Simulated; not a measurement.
Species: Li2+. Configuration: 2s1 (not the ground configuration). All-electron calculation, non-relativistic Kohn-Sham, LDA (Slater exchange, Perdew-Zunger correlation), spin-unpolarised, spherical densities, point nucleus; without spin polarisation the odd electron is poorly described. Program: a radial shooting solver on a logarithmic mesh with Libxc functionals.

Unscreened Slater integrals over Kohn-Sham orbitals (cm^-1). Empty in this configuration: 1s.

\begin{tabular}{lr}
integral & value \\ \hline
F0(2s,2s) & 98015 \\
F0(2s,1s) & 136670 \\
G0(2s,1s) & 13924 \\
F0(1s,1s) & 420710 \\
\end{tabular}

The run behind this took 0.04 s (wall time) on one thread (processor not recorded).
